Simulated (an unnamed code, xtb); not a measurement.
# C3H5B2NO: which of two isomers lies lower

Structure a: `Bc1ncoc1B`, a singlet. Structure b: `Bc1cnc(B)o1`, a singlet. Both are isolated molecules in the gas phase, relaxed with B3LYP/def2-SVP; the shapes shown needn't be the lowest conformers.

a (Å):

```json
{"atom": "C", "x (Å)": "0.5070", "y (Å)": "-0.6355", "z (Å)": "-1.1510"}
{"atom": "C", "x (Å)": "0.0796", "y (Å)": "-2.7213", "z (Å)": "-1.1002"}
{"atom": "C", "x (Å)": "0.3269", "y (Å)": "-0.9962", "z (Å)": "0.1888"}
{"atom": "B", "x (Å)": "0.8365", "y (Å)": "0.7625", "z (Å)": "-1.7258"}
{"atom": "B", "x (Å)": "0.3759", "y (Å)": "-0.2327", "z (Å)": "1.5160"}
{"atom": "N", "x (Å)": "0.3396", "y (Å)": "-1.7704", "z (Å)": "-1.9403"}
{"atom": "O", "x (Å)": "0.0531", "y (Å)": "-2.3457", "z (Å)": "0.1879"}
{"atom": "H", "x (Å)": "0.9592", "y (Å)": "0.9007", "z (Å)": "-2.9140"}
{"atom": "H", "x (Å)": "0.9680", "y (Å)": "1.7007", "z (Å)": "-0.9845"}
{"atom": "H", "x (Å)": "-0.1167", "y (Å)": "-3.7725", "z (Å)": "-1.3131"}
{"atom": "H", "x (Å)": "0.6155", "y (Å)": "0.9439", "z (Å)": "1.5065"}
{"atom": "H", "x (Å)": "0.1748", "y (Å)": "-0.8168", "z (Å)": "2.5481"}
```

b (Å):

```
atom    x (Å)    y (Å)    z (Å)
   C  -0.2503  -0.6248  -1.1607
   C  -0.3428  -1.9172  -0.6494
   C   1.2117  -0.9465   0.4394
   B  -1.0108   0.1152  -2.2602
   B   2.3598  -0.5786   1.4064
   N   0.5653  -2.1006   0.3368
   O   0.7501  -0.0274  -0.4473
   H  -1.8804  -0.4753  -2.8471
   H  -0.7451   1.2565  -2.5293
   H  -1.0310  -2.7016  -0.9660
   H   2.7481  -1.4101   2.1794
   H   2.8374   0.5233   1.3660
```

Energies in hartree; the thermal terms are from GFN2-xTB frequencies at re-optimised GFN2-xTB minima (ideal gas, soft modes damped towards free rotors, one conformer each, 298.15 K, 1 atm) and include the zero-point energy:

|  | a | b |
| --- | --- | --- |
| E, CCSD(T)/def2-SVP | −295.890401 | −295.890891 |
| E, MP2/def2-SVP | −295.809965 | −295.811290 |
| E, MP2/def2-TZVPP | −296.348425 | −296.349626 |
| zero-point energy | 0.077724 | 0.077801 |
| H(298 K) − E | 0.085831 | 0.085809 |
| G(298 K) − E | 0.046999 | 0.047313 |

Problem. Correct the CCSD(T) difference for the basis set by the MP2 change, then work out ΔE, ΔE₀, ΔH and ΔG for a → b in kJ/mol (1 Eh = 2625.50 kJ/mol) and the equilibrium ratio [b]/[a].

Solution. 1. Differences b − a: CCSD(T) −0.000490, MP2 in the small set −0.001325, MP2 in the large set −0.001201 Eh.
2. ΔE = −0.000490 + (−0.001201 − (−0.001325)) = −0.000366 Eh = −0.96 kJ/mol.
3. ΔE₀ = ΔE + ΔZPE = −0.000366 + (+0.000077) Eh = −0.76 kJ/mol.
4. ΔH = ΔE + (−0.000022) Eh = −1.02 kJ/mol.
5. ΔG = ΔE + (+0.000314) Eh = −0.14 kJ/mol, so ΔS = (ΔH − ΔG)/T = −3.0 J/(mol K).
6. kT = 0.9442 mEh, so K = [b]/[a] = exp(−ΔG/kT) = exp(+0.06) ≈ 1.1.

The two are too close for this level to say which is favoured. An error of 4 kJ/mol in ΔG would change K by a factor of 5. Mirror images and further conformers aren't counted.

As drawn, both hold the same kinds of bond in the same numbers.

Other levels gave ΔE = −8.4 (GFN2-xTB); −7.9 (HF/STO-3G, GFN2-xTB geometries); −6.9 (r2SCAN-D4/def2-SVP, GFN2-xTB geometries); −6.6 (B3LYP/def2-SVP); +3.6 (HF/def2-SVP); −3.5 (MP2/def2-SVP); −1.3 (CCSD(T)/def2-SVP) kJ/mol. The correlated steps freeze 7 core orbitals. Programs: unnamed code, xtb 6.7.1.

Wall time of the runs with 12 atoms in the input: unnamed code (10 runs), 1.1 to 68 s each. They ran on 2 threads of Intel Xeon at 2.5 GHz (Skylake/Cascade Lake). The hosts were shared, and the unnamed code was a development build.
